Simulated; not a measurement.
`[CH3][Ga]([Cl])[SeH]` + CH₃OH → `C[O][Ga]([CH3])[Cl]` + H₂Se at 400 K and 1 bar (ligand exchange at a Ga–Se bond).

Gas-phase electronic energies from the program, PBE0-D4/def2-TZVP geometries. CCSD(T)/CBS adds triple-zeta CCSD(T) − MP2 to the extrapolated MP2 energy (def2 sets, frozen cores). This one scheme is used for every species. For Ga, Se outer-core shells are correlated without core-valence functions, which leaves a few kJ/mol of doubt a bond. Scalar relativity is left out up to krypton. One conformer a species, not always the lowest.

```tsv
species	CCSD(T)/CBS energy (Eh)	H − E (kJ/mol)	S (J/(mol·K))
`[CH3][Ga]([Cl])[SeH]`	-4824.99198	152.9	409.8
CH₃OH	-115.61712	151.2	252.6
`C[O][Ga]([CH3])[Cl]`	-2538.69055	244.7	433.0
H₂Se	-2401.89790	49.4	229.5
```

H − E and S are ideal-gas, rigid-rotor, harmonic terms from PBE0-D4/def2-TZVP, for one conformer and one mirror image of each species. 1 Eh = 2625.50 kJ/mol, R = 8.31446 J/(mol·K).

Q: By hand: ΔE, ΔH, ΔS and ΔG.

A: ΔE = (-2538.69055) + (-2401.89790) − (-4824.99198) − (-115.61712) = 0.02065 Eh = 54.2 kJ/mol. Δ(H − E) = 244.7 + 49.4 − 152.9 − 151.2 = -10.0, so ΔH = 44.2 kJ/mol. ΔS = 433.0 + 229.5 − 409.8 − 252.6 = 0.1 J/(mol·K). ΔG = 44.2 − 400 × (0.1)/1000 = 44.2 kJ/mol.

Q: By hand: the equilibrium constant, and the temperature at which ΔG would vanish if ΔH and ΔS stayed fixed.

A: log₁₀ K = −ΔG/(RT ln 10) = -5.8. ΔG = 0 at ΔH/ΔS = 442000 K, far beyond where these terms or the molecules hold.

The number of gas molecules stays the same, so ΔS is small and ΔH decides. A doubt of 5 kJ/mol in ΔE shifts log₁₀ K by 0.7 here. Other conformers and mirror images would add mixing entropy, several J/(mol·K) or more a flexible species. Modes under 60 cm⁻¹, often nearly free rotors, make the harmonic entropy too high. These are equilibria of isolated gas molecules and say nothing of rates. Largest T1 diagnostic: 0.013 (customary marks: 0.02 for closed shells, 0.045 for open ones).

Wall-clock times of runs on species here (3 to 11 atoms): PBE0-D4/def2-TZVP relaxation (4 runs), 3.7 to 58 s each; PBE0-D4/def2-TZVP vibrational analysis (4 runs), 4.5 s to 1.7 min each. They ran on 2 to 4 threads of various AMD EPYC and Intel Xeon processors (where recorded). Some hosts were shared with other jobs. The program was a development build.
